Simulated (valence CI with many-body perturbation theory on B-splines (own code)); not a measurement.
The numbers below are computed, except where a source is named.
## Hyperfine factors and g values of Mc CI

Level of theory: relativistic CI+MBPT: five valence electrons over a frozen Dirac-Fock core [Ne], radial functions for each j: 11 s, 11 p, 10 d, 8 f, 5 g, 2 h, with the one-electron correlation potential Σ1 (screened to all orders), the two-electron term Σ2, the three-electron term Σ3, Breit, model QED; selected single and double excitations, second order for the rest, scaled by the run's own slope (own B-spline code, finite nucleus).

No measured spectrum was set against this ion. As an estimate, large intervals hold to a few tenths of a per cent, small ones and those within an open d or f shell to about a per cent. Among the levels kept, up to 4000 cm⁻¹ of a level comes from second order outside the variational space, and about a tenth of that is noise between levels of different J, which matters for small intervals. The start configuration was taken from a lighter ion of the sequence.

A/g_I is the dipole constant over the nuclear g factor μ/I (μ in nuclear magnetons, uniformly magnetised nucleus), B/Q the quadrupole constant per barn. Both hold the static response of the core; the bare values leave it out. Large factors of s and p1/2 electrons are usually good to 5 to 10 %; those of open d and f shells near neutrality can be off by tens of per cent, and small factors of p3/2, d and f electrons come from cancelling terms and can be off by a factor of two or in sign, in half-filled shells by more. B is blank for J = 1/2, where it vanishes, and for nearly pure S terms. Energies count from the lowest level.

Levels are named by their leading jj configuration (3d3/2^4 stands for four electrons in 3d with j = 3/2), which in mixed levels can hold well under half, so a name can repeat and another be missing. Letters in brackets count levels of one name in rising energy.

| Level | E (eV) | g | A/g_I (MHz) | A/g_I bare | B/Q (MHz/b) | B/Q bare |
| --- | --- | --- | --- | --- | --- | --- |
| (3s^2 3p1/2^2 3p3/2) J=3/2 | 0.0 | 1.301 | 1030000 | 1010000 | 2420000 | 2400000 |
| (3s^2 3p1/2^2 3d3/2) J=3/2 | 410.5 | 0.761 | 552000 | 587000 | 454000 | 463000 |
| (3s^2 3p1/2^2 3d5/2) J=5/2 | 1048.3 | 1.168 | 201000 | 211000 | 381000 | 380000 |
| (3s^2 3p1/2 3p3/2^2) J=3/2 | 3458.8 | 1.436 | -6380000 | -6290000 | 56300 | 55700 |
| (3s^2 3p1/2 3p3/2^2) J=5/2 | 3474.7 | 1.160 | 8460000 | 8340000 | 590 | 624 |
| (3s^2 3p1/2 3p3/2^2) J=1/2 | 3504.1 | 0.608 | 3.81e+07 | 3.76e+07 |  |  |
| (3s 3p1/2^2 3p3/2^2) J=5/2 | 3802.0 | 1.410 | 1.66e+07 | 1.63e+07 | 194000 | 192000 |
| (3s^2 3p1/2 3p3/2 3d3/2) J=3/2 [a] | 3841.4 | 1.100 | -1.04e+07 | -1.02e+07 | -223000 | -220000 |
| (3s 3p1/2^2 3p3/2^2) J=1/2 | 3853.9 | 1.627 | 6.93e+07 | 6.81e+07 |  |  |
| (3s^2 3p1/2 3p3/2 3d3/2) J=5/2 [a] | 3857.6 | 0.946 | 6330000 | 6260000 | -157000 | -150000 |
| (3s^2 3p1/2 3p3/2 3d3/2) J=1/2 [a] | 3867.7 | 0.470 | 1.53e+07 | 1.51e+07 |  |  |
| (3s^2 3p1/2 3p3/2 3d3/2) J=3/2 [b] | 3868.8 | 0.904 | 6780000 | 6700000 | -1220000 | -1210000 |
| (3s^2 3p1/2 3p3/2 3d3/2) J=7/2 | 3875.7 | 0.975 | 6120000 | 6060000 | 2860000 | 2850000 |
| (3s^2 3p1/2 3p3/2 3d3/2) J=5/2 [b] | 3940.6 | 1.113 | -1890000 | -1840000 | 2560000 | 2540000 |
| (3s^2 3p1/2 3p3/2 3d3/2) J=1/2 [b] | 3966.5 | 1.653 | 2.46e+07 | 2.42e+07 |  |  |
| (3s^2 3p1/2 3p3/2 3d3/2) J=3/2 [c] | 3973.4 | 1.170 | -5140000 | -5040000 | 140000 | 134000 |
| (3s 3p1/2^2 3p3/2 3d3/2) J=5/2 [a] | 4205.4 | 1.202 | 1.35e+07 | 1.33e+07 | 770000 | 761000 |
| (3s 3p1/2^2 3p3/2 3d3/2) J=3/2 [a] | 4207.9 | 1.175 | 3430000 | 3380000 | 129000 | 121000 |
| (3s 3p1/2^2 3p3/2 3d3/2) J=1/2 [a] | 4214.4 | 2.179 | 4.01e+07 | 3.94e+07 |  |  |
| (3s 3p1/2^2 3p3/2 3d3/2) J=7/2 | 4225.2 | 1.173 | 1.25e+07 | 1.23e+07 | 2850000 | 2830000 |
| (3s 3p1/2^2 3p3/2 3d3/2) J=3/2 [b] | 4252.4 | 1.000 | 8470000 | 8350000 | -1160000 | -1150000 |
| (3s^2 3p1/2 3d3/2^2) J=5/2 | 4257.3 | 0.805 | -217000 | -174000 | 953000 | 950000 |
| (3s 3p1/2^2 3p3/2 3d3/2) J=1/2 [b] | 4275.2 | 0.531 | 1.80e+07 | 1.78e+07 |  |  |
| (3s 3p1/2^2 3p3/2 3d3/2) J=5/2 [b] | 4304.9 | 0.837 | 1040000 | 1060000 | 832000 | 831000 |
| (3s^2 3p1/2 3d3/2^2) J=1/2 | 4381.1 | 0.611 | 3.61e+07 | 3.56e+07 |  |  |
| (3s^2 3p1/2 3d3/2^2) J=3/2 | 4394.3 | 0.799 | -6470000 | -6330000 | -193000 | -190000 |
| (3s^2 3p1/2 3p3/2 3d5/2) J=7/2 [a] | 4473.1 | 1.282 | -3660000 | -3600000 | 2590000 | 2570000 |
| (3s^2 3p1/2 3p3/2 3d5/2) J=9/2 | 4491.6 | 1.150 | 4700000 | 4640000 | 2790000 | 2770000 |
| (3s^2 3p1/2 3p3/2 3d5/2) J=3/2 [a] | 4497.8 | 1.292 | -7230000 | -7110000 | -1000000 | -992000 |
| (3s^2 3p1/2 3p3/2 3d5/2) J=5/2 [a] | 4503.9 | 1.072 | 7270000 | 7180000 | -1740000 | -1720000 |
| (3s^2 3p1/2 3p3/2 3d5/2) J=5/2 [b] | 4528.0 | 1.281 | -4250000 | -4180000 | -144000 | -141000 |
| (3s^2 3p1/2 3p3/2 3d5/2) J=7/2 [b] | 4536.1 | 1.116 | 5820000 | 5740000 | -285000 | -280000 |
| (3s^2 3p1/2 3p3/2 3d5/2) J=3/2 [b] | 4553.1 | 0.916 | 1.23e+07 | 1.22e+07 | 247000 | 246000 |
| (3s^2 3p1/2 3p3/2 3d5/2) J=1/2 | 4555.7 | 1.212 | -1.29e+07 | -1.27e+07 |  |  |
| (3s 3p1/2^2 3d3/2^2) J=3/2 | 4627.5 | 0.502 | -1.58e+07 | -1.55e+07 | 2320 | 2740 |
| (3s 3p1/2^2 3d3/2^2) J=5/2 | 4646.6 | 1.008 | 1.69e+07 | 1.67e+07 | -859 | -1050 |
| (3s 3p1/2^2 3d3/2^2) J=1/2 | 4686.9 | 2.024 | 8.25e+07 | 8.11e+07 |  |  |
| (3s 3p1/2^2 3p3/2 3d5/2) J=9/2 | 4813.7 | 1.300 | 9640000 | 9490000 | 2790000 | 2760000 |
| (3s 3p1/2^2 3p3/2 3d5/2) J=5/2 | 4847.6 | 1.328 | 1.54e+07 | 1.52e+07 | -1370000 | -1360000 |
| (3s 3p1/2^2 3p3/2 3d5/2) J=7/2 [a] | 4860.2 | 1.258 | 6700000 | 6610000 | 1020000 | 1010000 |

Timing: the run behind this took 2.8 min (wall time) on one thread of Arm Neoverse V1. The host was shared, so the time is rough.
